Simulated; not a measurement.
Consider the ligand exchange at the Si–O bond: `C[SiH](F)OCF` + `N[SiH3]` → `C[SiH](F)N[SiH3]` + `OCF`.

Program: an electronic-structure code. Geometries: PBE0-D4/def2-TZVP. ΔE: electronic, gas phase. CCSD(T)/CBS is the MP2 limit (def2-TZVPP, def2-QZVPP) plus CCSD(T) − MP2 in def2-TZVPP, frozen cores. This one scheme is used for every species. DFT in def2-TZVPP. B3LYP here is the variant with VWN-RPA as its local correlation; programs differ in this. One conformer a species, not always the lowest.

| level | ΔE (kJ/mol) | difference from CCSD(T)/CBS |
| --- | --- | --- |
| PBE-D4 | 22.7 | -4.4 |
| PBE0-D4 | 23.7 | -3.4 |
| ωB97X-V | 29.4 | 2.3 |
| PBE0 | 25.9 | -1.2 |
| B3LYP | 32.6 | 5.5 |
| HF/def2-TZVPP | 37.6 | 10.5 |
| MP2/def2-TZVPP | 27.0 | -0.1 |
| SCS-MP2/def2-TZVPP | 29.1 | 2.0 |
| CCSD(T)/def2-TZVPP | 27.2 | 0.1 |
| HF/def2-QZVPP | 38.0 | 10.9 |
| CCSD(T)/CBS | 27.1 | 0 |

Largest T1 diagnostic among the species: 0.011.

The D4 term adds −3.9 kJ/mol with B3LYP and −2.2 kJ/mol with PBE0; it sums over pairs of atoms, weighted by their polarisabilities, and B3LYP, whose exchange is more repulsive, gets the larger term. In def2-TZVPP, CCSD(T) changes the Hartree–Fock value by −10.4 kJ/mol (the triples alone add −1.5 kJ/mol) and MP2 changes it by −10.6 kJ/mol.

CCSD(T)/CBS has its own doubt, a few kJ/mol and more with outer-core shells, so smaller differences from it don't rank the levels.

Wall times of runs on species here (6 to 13 atoms): PBE-D4/def2-TZVPP single point (4 runs), 0.65 to 2.5 s each; wB97X-V/def2-TZVPP single point (4 runs), 1.8 to 8 s each; PBE0-D4/def2-TZVP relaxation (4 runs), 4 to 57 s each; CCSD(T)/def2-TZVPP single point (4 runs), 3.6 s to 4.9 min each. They ran on 2 to 4 threads of Arm Neoverse V2 (where recorded). Some hosts were shared with other jobs. The program was a development build.
